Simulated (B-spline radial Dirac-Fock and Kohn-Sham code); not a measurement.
Fm⁶⁴⁺: scattering cross sections and density moments

System: fermium as Fm⁶⁴⁺ in the configuration [Ar] 3d10 4s2 4p6.

These are calculated numbers from a radial B-spline solver; the model is Dirac-Fock densities.

```
Sum of ⟨r⟩                          : 4.791 bohr
Sum of ⟨r²⟩                         : 0.9957 bohr²
Sum of ⟨1/r⟩                        : 775.26 per bohr
Langevin diamagnetic susceptibility : -0.789 × 10⁻⁶ cm³/mol
Lamb shielding (α²/3)Σ⟨1/r⟩         : 13760 ppm
```

Coherent scattering is the Thomson cross section weighted by f₀², without anomalous dispersion; incoherent scattering is Klein-Nishina weighted by S. The Lamb formula is the non-relativistic shielding expression. Electron correlation is left out. A dash stands where the photon energy is too low for the impulse approximation behind that column.

| hν (keV) | coherent (b) | incoherent (b) | incoherent per electron (b) |
| --- | --- | --- | --- |
| 8.0478 | 793.9 | – | – |
| 10 | 761.2 | – | – |
| 17.4793 | 615.2 | – | – |
| 20 | 566.7 | – | – |
| 30 | 407.8 | 5.641 | 0.157 |
| 50 | 231.5 | 8.288 | 0.230 |
| 200 | 28.26 | 11.67 | 0.324 |
| 500 | 5.603 | 9.612 | 0.267 |

Incoherent scattering overtakes coherent scattering between 200 and 500 keV.
